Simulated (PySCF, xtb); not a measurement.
CBCl2NO, SMILES N(=C=O)B(Cl)Cl.

Coordinates come from a PBE-D3(BJ)/def2-SVP optimisation. This is a generated structure with no PubChem entry under its InChIKey; it may be hypothetical. The values are those of a single conformer.

Computed with IEF-PCM-PBE0/def2-SVP (PySCF).

The values are the electrostatic part of the solvation free energy, E(continuum) − E(gas) at the gas-phase geometry, in a cavity of scaled van der Waals radii (PySCF's table); cavitation and dispersion terms are not included. In vacuum the orbital gap is 7.03 eV. The dipole moment in vacuum is 0.19 D.

```json
[
 {"solvent": "water", "ε": "78.36", "ΔG(elec) (kcal/mol)": "-1.8", "dipole (D)": "0.19", "gap (eV)": "7.10"},
 {"solvent": "diethylether", "ε": "4.24", "ΔG(elec) (kcal/mol)": "-1.2", "dipole (D)": "0.19", "gap (eV)": "7.08"},
 {"solvent": "methanol", "ε": "32.61", "ΔG(elec) (kcal/mol)": "-1.8", "dipole (D)": "0.19", "gap (eV)": "7.10"}
]
```

For comparison, GFN2-xTB/ALPB(water) (xtb, at the GFN2-xTB geometry, all terms of that model) gives -0.6 kcal/mol.
